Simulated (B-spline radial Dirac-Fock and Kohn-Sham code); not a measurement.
**Rn⁶⁺: photoemission with 463 eV photons**

System: Rn⁶⁺ in the configuration [Xe] 4f14 5d10 6s2.

Method: independent-particle photoionisation in a Dirac-Hartree-Slater potential with a Latter tail, all multipoles, thresholds from Dirac-Fock ΔSCF. Computed with a B-spline atomic structure program. The asymmetry parameter β is from the dipole term alone. Kinetic energies are from the vacuum level.

```csv
subshell,electrons,binding (eV),kinetic (eV),σ (kb),β
N6 (4f5/2),6,310.5,152.5,1880,0.32
N7 (4f7/2),8,303.7,159.3,?,?
O1 (5s),2,295.2,167.8,39.8,1.46
O2 (5p1/2),2,240.9,222.1,27.2,0.13
O3 (5p3/2),4,208.2,254.8,113,0.45
O4 (5d3/2),4,127.1,335.9,71.8,-0.10
O5 (5d5/2),6,122.6,340.4,119,0.31
P1 (6s),2,88.23,374.8,10.3,1.60
```

Q: What are σ and β for N7 (4f7/2)?

A: σ = 2560 kb, the largest of all subshells and 53 % of the total, and β = 0.33.

Run: 5.2 s of CPU time on 1 thread of Intel(R) Xeon(R) 6975P-C (shared host), peak memory 0.42 GiB.
